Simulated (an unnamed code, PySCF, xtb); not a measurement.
Reaction R1 → P1, each structure at its B3LYP-D3(BJ)/def2-TZVP stationary point, reached from a drawn start; harmonic modes at that level show minima.
R1, ClH6NSi (SMILES N.[SiH3]Cl) (charge 0, multiplicity 1):
```
atom    x (Å)    y (Å)    z (Å)
----  -------  -------  -------
Si     0.6697   0.7225   0.6267
Cl     1.8812   2.0293   1.7598
H      1.6174   0.1114  -0.3190
H     -0.3212   1.6208   0.0127
H      0.1244  -0.1995   1.6357
N     -0.8353  -0.9011  -0.7815
H     -0.8150  -0.6580  -1.7658
H     -0.5200  -1.8609  -0.6942
H     -1.8011  -0.8645  -0.4744
```
P1, ClH6NSi (SMILES Cl.N[SiH3]) (charge 0, multiplicity 1):
```xyz
9

Si     1.002     0.498     0.319
Cl    -2.953    -0.107     0.530
H      2.424     0.405    -0.094
H      0.527     1.878     0.099
H      0.887     0.106     1.738
N     -0.064    -0.559    -0.589
H     -0.167    -0.360    -1.577
H      0.075    -1.555    -0.471
H     -1.731    -0.307     0.046
```

P less R. No zero-point or thermal terms. One arrangement of each flexible species, with no search for the lowest. No counterpoise correction.

Frozen-core correlation throughout. CBS: X⁻³ extrapolation of the correlation energy, Hartree–Fock from the larger set.

Programs: the unnamed code with Gaussian orbitals; PySCF for the D3/D4 terms; xtb for the GFN methods. All values are computed, each at the level named.

The comparison value is 11.70 kcal/mol (MP2/CBS(aug-cc-pV(T+d)Z, aug-cc-pV(Q+d)Z) + ΔCCSD(T)/aug-cc-pV(T+d)Z). It is a level with limits of its own, not the exact answer.

Task: Order these levels by how close they come to the comparison value for the reaction energy, closest first: PBE0/def2-TZVPPD, GFN1-xTB, r2SCAN-D3(BJ)/def2-TZVPPD, HF/aug-cc-pV(D+d)Z, PBE-D3(BJ)/def2-TZVPPD. Give each level's value less the comparison value.

Result: PBE0/def2-TZVPPD (-0.10 kcal/mol), r2SCAN-D3(BJ)/def2-TZVPPD (-0.60 kcal/mol), PBE-D3(BJ)/def2-TZVPPD (-0.85 kcal/mol), HF/aug-cc-pV(D+d)Z (2.18 kcal/mol), GFN1-xTB (28.78 kcal/mol)
